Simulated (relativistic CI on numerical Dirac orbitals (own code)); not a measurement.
Method of calculation: Dirac-Coulomb-Breit CI, orbitals from a KLI potential per configuration, model QED (radiative potential, 1s self-energy scaled to tabulated hydrogen-like ionisation energies), unscaled Slater integrals (own radial code, finite nucleus).

Configurations in the expansion (outside the closed core [Ne]): 3s, 3p, 3d, 4s, 4p, 4d, 4f, 5s, 5p, 5d, 5f, 5g, 6s, 6p, 6d, 7s, 7p. Levels of other configurations are missing.

At this charge energies of transitions that change n are usually good to better than 1 %, and those within a shell (Δn = 0) to a few per cent.

Outline of the computed level scheme of At LXXV. Lowest level of each configuration: 3s 2S_1/2 at 0.00 eV; 3p 2P°_1/2 at 200.25 eV; 3d 2D_3/2 at 1149.73 eV; 4s 2S_1/2 at 4576.69 eV; 4p 2P°_1/2 at 4658.97 eV; 4d 2D_3/2 at 5041.15 eV; 4f 2F°_5/2 at 5153.22 eV; 5s 2S_1/2 at 6606.43 eV; 5p 2P°_1/2 at 6647.54 eV.

Some strong electric-dipole decays among the lowest 15 levels: 4f 2F°_7/2 → 3d 2D_5/2 (4.5e+14 s⁻¹); 4f 2F°_5/2 → 3d 2D_3/2 (4.4e+14 s⁻¹); 4d 2D_5/2 → 3p 2P°_3/2 (2.2e+14 s⁻¹); 4d 2D_3/2 → 3p 2P°_1/2 (1.6e+14 s⁻¹); 4p 2P°_1/2 → 3s 2S_1/2 (1.2e+14 s⁻¹); 4s 2S_1/2 → 3p 2P°_3/2 (1.0e+14 s⁻¹); 5p 2P°_1/2 → 3s 2S_1/2 (6.7e+13 s⁻¹); 4p 2P°_3/2 → 3s 2S_1/2 (6.0e+13 s⁻¹).

Cost: the run behind this took 0.79 s on one thread (processor not recorded).
